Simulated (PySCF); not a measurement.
**Continuum solvent and chemical shifts**

Numbering as in the mapped SMILES `[O:1]=[N+:2]([O-:3])[CH:4]1[CH2:5][CH2:6][CH2:7][CH2:8][CH2:9]1` (H(Xn): hydrogen on atom n). Ha(C5), Ha(C6), Ha(C7), Ha(C8), Ha(C9) are cis to N2 on the ring; Hb(C5), Hb(C6), Hb(C7), Hb(C8), Hb(C9) are trans to N2 on the ring.

GIAO PBE0/pcSseg-1 in PySCF on one PBE0-D3(BJ)/def2-SVP conformer, non-relativistic, equivalent nuclei averaged. Solvents enter as an IEF-PCM continuum (benzene with ε = 2.3, chloroform with ε = 4.7) around the gas-phase geometry. Shifts are referred to TMS computed in the same medium.

In benzene, δ in ppm: C4 88.3, C5/C9 33.8, C7 27.0, C6/C8 26.7, H(C4) 4.04, Hb(C5)/Hb(C9) 2.01, Ha(C6)/Ha(C8) 1.75, Ha(C5)/Ha(C9) 1.73, Hb(C7) 1.54, Hb(C6)/Hb(C8) 1.23, Ha(C7) 1.19. Dipole moment 4.59 D.

(1) How does each δ change in the more polar medium?

(2) Which nuclei move most (in ppm), and what does the model miss?

Results:

(1) 
| atoms | environment | Δδ, chloroform |
| --- | --- | --- |
| C4 | sp3 CH bonded to N | +0.9 |
| C5/C9 | sp3 CH2 in a ring | +0.4 |
| C7 | sp3 CH2 in a ring | +0.2 |
| C6/C8 | sp3 CH2 in a ring | +0.2 |
| H(C4) | hydrogen on an sp3 CH bonded to N | +0.09 |
| Hb(C5)/Hb(C9) | hydrogen on an sp3 CH2 in a ring | +0.03 |
| Ha(C6)/Ha(C8) | hydrogen on an sp3 CH2 in a ring | +0.01 |
| Ha(C5)/Ha(C9) | hydrogen on an sp3 CH2 in a ring | -0.02 |
| Hb(C7) | hydrogen on an sp3 CH2 in a ring | 0.00 |
| Hb(C6)/Hb(C8) | hydrogen on an sp3 CH2 in a ring | +0.03 |
| Ha(C7) | hydrogen on an sp3 CH2 in a ring | +0.01 |

Changes are relative to benzene. The dipole moment becomes 4.80 D in chloroform.

(2) C4 (sp3 CH bonded to N, +0.9 ppm) in chloroform. A continuum only polarises the solute; specific hydrogen bonds, the anisotropy of aromatic solvents and changes of geometry or conformer are outside it.

Time and hardware: of two timed runs behind this (PBE0/pcSseg-1 NMR shielding; inputs of 20 atoms), the shorter took 33 s of wall time and the longer 37 s, on one thread of Arm Neoverse V1. The hosts were shared with other jobs.
